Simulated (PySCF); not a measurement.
**What settings do to a single point of Ce(CH3)3**

The sound run of Ce(CH3)3 (singlet in the valence; each metal's 4f electrons, 1 of them, lie in its core potential, out of spins and levels) uses PySCF 2.14.0, RKS B3LYP, Ce lcecp-1-SVP with ECP47, C def2-SVP, H def2-SVP; non-relativistic Hamiltonian with scalar-relativistic core potentials where named; density fitting; no spin-orbit coupling, grid (50, 194), threshold 1e-8 Eh and 55 cycles, at the relaxed geometry:

```xyz
13

Ce    0.0000    0.0000   -0.9391
C     2.2929    0.0009    0.0340
H     3.0858    0.2655   -0.6961
H     2.3752    0.7338    0.8609
H     2.5667   -0.9868    0.4557
C    -1.1473    1.9852    0.0340
H    -1.7728    2.5396   -0.6961
H    -1.8231    1.6901    0.8609
H    -0.4288    2.7162    0.4557
C    -1.1457   -1.9862    0.0340
H    -1.3130   -2.8051   -0.6961
H    -0.5522   -2.4239    0.8609
H    -2.1380   -1.7295    0.4557
```

There Ce1 has a Mulliken charge of 1.08 e and the dipole about the centre of mass is 4.86 D. Each run below changes one thing and starts from free metal ions and neutral atoms unless it says otherwise; with 55 cycles, smearing, a level shift and second-order steps follow where DIIS fails, and their cycles count. Energy shifts count from the sound run. On f atoms grids over 110 angular points are at least (60, 302).

```json
{"change": "grid (10, 14)", "outcome": "converged", "cycles": "9", "energy shift (eV)": "-1.82", "largest force component (eV/Å)": "9.92", "charge on Ce1 (e)": "1.29", "dipole about the centre of mass (D)": "5.26"}
{"change": "threshold 0.0001", "outcome": "converged", "cycles": "6", "energy shift (eV)": "0.0000", "largest force component (eV/Å)": "0.02", "charge on Ce1 (e)": "1.08", "dipole about the centre of mass (D)": "4.86"}
```

(1) One further run converged with energy shift (eV) 1.08, largest force component (eV/Å) 2.32, charge on Ce1 (e) 1.00, dipole about the centre of mass (D) 4.19. Which change was it?
A. charge changed by +4, spin kept, limit 77 cycles
B. start from a density of up to 30 smeared cycles (not counted)
C. all coordinates × 0.94

(2) And the other changes listed?

Unsound on purpose, so not properties of the compound: grid (10, 14); charge changed by +4, spin kept, limit 77 cycles.

Forces carry noise of the integration grid, about 0.01 to 0.03 eV/Å.

An lcecp potential fixes the number of 4f electrons, so in runs with it no electron can move into or out of that shell.

Results:

(1) C.

(2) 
```
                                                       change    outcome  cycles  energy shift (eV)  largest force component (eV/Å)  charge on Ce1 (e)  dipole about the centre of mass (D)
             charge changed by +4, spin kept, limit 77 cycles  converged      18                  –                            5.34               1.89                                 5.51
start from a density of up to 30 smeared cycles (not counted)  converged       7             0.0000                            0.02               1.08                                 4.86
```

Run times: 7 timed runs behind this (inputs of 13 atoms) took 5.6 s to 2.4 min of wall time each (median 9.9 s), on 2 threads of Intel Xeon Platinum 8259CL (Skylake/Cascade Lake). The hosts were shared, so the times are rough.
